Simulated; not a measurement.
## Four-centre ligand exchange

Start structure (Si$_{2}$H$_{7}$OF, singlet), relaxed at PBE0-D4/def2-TZVP:

```csv
atom,x (Å),y (Å),z (Å)
Si1,-0.9222,0.6319,-1.1144
H2,0.1364,1.6810,-1.2936
O3,-0.2687,-0.7126,-0.4849
Si4,0.3460,-1.4783,0.8333
H5,-1.4722,0.3300,-2.4555
H6,-1.9711,1.1962,-0.2297
H7,1.1510,1.8575,0.1216
F8,1.4391,1.6603,0.9808
H9,-0.1889,-0.8699,2.0764
H10,1.8251,-1.3966,0.8119
H11,-0.0745,-2.8994,0.7540
```

The step: Si₂H₆O ([SiH3][O][SiH3]) + HF → Si₂H₅OF ([F][SiH2][O][SiH3]) + H₂; bonds formed: Si1–F8, H2–H7; bonds broken: Si1–H2, H7–F8. Basis: def2-TZVPP and def2-QZVPP; cores frozen in the correlated methods. Extrapolation: Hartree–Fock as exp(−7.88 √X), correlation as X^−2.97. Energies below are by CCSD(T) at an estimated basis limit (MP2 extrapolated from triple and quadruple zeta, plus CCSD(T) − MP2 in triple zeta).

(1) What are the electronic barrier and the energy of the step, from the start structure to the end structure? (Judge from chemistry; the value comes from the calculation.)

T1 diagnostic: at most 0.013.

Answers

(1) The calculation gives: Barrier 1.386 eV; step energy -1.329 eV (downhill); reverse barrier, their difference, 2.715 eV. Barrier and step energy count from the start structure, the reverse barrier from the end structure.

The saddle point: One imaginary mode of 1068i cm⁻¹.
```tsv
pair	start (Å)	saddle (Å)	end (Å)
Si1–F8	3.32	1.98	1.60
H2–H7	1.75	0.97	0.75
Si1–H2	1.50	1.70	4.19
H7–F8	0.93	1.21	2.70
```

Zero-point energy (harmonic, PBE0-D4): ZPE is 1.807 eV at the start and 1.758 eV at the saddle, so the barrier goes from 1.386 to 1.337 eV.

Labels in which every atom is bracketed show which atoms are joined, not bond orders.

For scale, one of the runs: CCSD(T)/def2-TZVPP, 244 basis functions, launched by `dft run in.yaml --threads 4 --pin off --events-out ev --progress --plain --max-ram 9574MiB`. Time: 110 s of wall clock on 4 CPU threads of an Arm Neoverse V1; the host was shared. Peak host memory: 4.7 GiB.
